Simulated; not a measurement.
A structure relaxed at PBE-D4/def2-SVP, charge 0, quintet:

Cartesian coordinates in Å:
```
C -2.788 -6.278 5.914
C -2.391 -7.223 4.927
C -1.856 -6.793 3.723
C -1.689 -5.403 3.445
C -1.136 -4.953 2.212
C -0.994 -3.590 2.009
C -1.391 -2.642 2.999
C -1.938 -3.043 4.208
C -2.095 -4.437 4.454
C -2.642 -4.920 5.680
C -1.098 -1.325 2.450
N -1.345 -0.199 3.101
C -1.094 1.001 2.600
N -0.546 1.306 1.366
C -0.459 2.683 1.245
N 0.005 3.379 0.219
C 0.465 2.820 -0.890
N 0.557 1.470 -1.183
C 1.091 1.325 -2.452
N 1.338 0.199 -3.103
C 1.086 -1.001 -2.603
N 0.550 -1.306 -1.364
C 0.452 -2.683 -1.248
N -0.009 -3.378 -0.220
C -0.470 -2.819 0.888
N -0.552 -1.470 1.186
C 0.942 -3.303 -2.473
C 1.055 -4.628 -2.861
C 1.590 -4.916 -4.149
C 1.740 -6.258 -4.610
C 2.265 -6.530 -5.864
C 2.665 -5.467 -6.720
C 2.533 -4.150 -6.309
C 1.999 -3.828 -5.025
C 1.864 -2.478 -4.593
C 1.344 -2.236 -3.332
C 1.355 2.643 -3.014
C 1.876 3.045 -4.234
C 2.016 4.439 -4.488
C 2.550 4.922 -5.720
C 2.685 6.280 -5.959
C 2.290 7.225 -4.972
C 1.766 6.795 -3.763
C 1.611 5.405 -3.479
C 1.076 4.955 -2.238
C 0.959 3.591 -2.024
C -0.981 3.304 2.456
C -1.119 4.630 2.834
C -1.673 4.918 4.114
C -1.836 6.261 4.569
C -2.373 6.533 5.818
C -2.774 5.471 6.673
C -2.632 4.153 6.267
C -2.083 3.831 4.989
C -1.931 2.481 4.565
C -1.384 2.238 3.315
H -3.211 -6.631 6.867
H -2.511 -8.299 5.123
H -1.548 -7.522 2.958
H -0.824 -5.673 1.441
H -2.239 -2.302 4.963
H -2.948 -4.187 6.443
H 0.743 -5.440 -2.189
H 1.431 -7.079 -3.945
H 2.374 -7.572 -6.201
H 3.081 -5.695 -7.713
H 2.843 -3.326 -6.970
H 2.170 -1.647 -5.245
H 2.178 2.303 -4.988
H 2.856 4.188 -6.482
H 3.101 6.633 -6.915
H 2.402 8.301 -5.172
H 1.460 7.524 -2.997
H 0.767 5.675 -1.466
H -0.803 5.443 2.163
H -1.524 7.082 3.905
H -2.490 7.576 6.151
H -3.199 5.699 7.663
H -2.942 3.329 6.928
H -2.236 1.649 5.217
Mn 0.265 -0.008 0.114
Cl 2.358 -0.071 1.013
```

Give its formula, name or SMILES and point group.

MnCl naphthalocyanine (C48H24ClMnN8). Point group C4v (tolerance 0.1 Å).

Summarise the bond lengths by kind (pairs closer than 1.2 times the sum of covalent radii, bridged metal pairs left out).

52 × C–C 1.39 to 1.46 Å; 16 × C–N 1.32 to 1.38 Å; 4 × Mn–N 1.99 Å; 1 × Cl–Mn 2.28 Å; 24 × C–H 1.10 Å. The metal has 5 neighbours: N 1.99 Å, N 1.99 Å, N 1.99 Å, N 1.99 Å, Cl 2.28 Å.

Single mean-field runs in def2-SVP are fitted with def2-universal-jkfit.

The PBE-D4/def2-SVP relaxation behind this (82 atoms in its input) took 32 s of wall time on one NVIDIA H100 GPU, with 11 threads of AMD EPYC 7R13. The command was `dft run in.yaml --threads 11 --pin off --events-out ev --progress --plain --max-ram 110592MiB --backend cuda --devices 0, --max-vram 75GiB`. The host was shared, and the program was a development build.
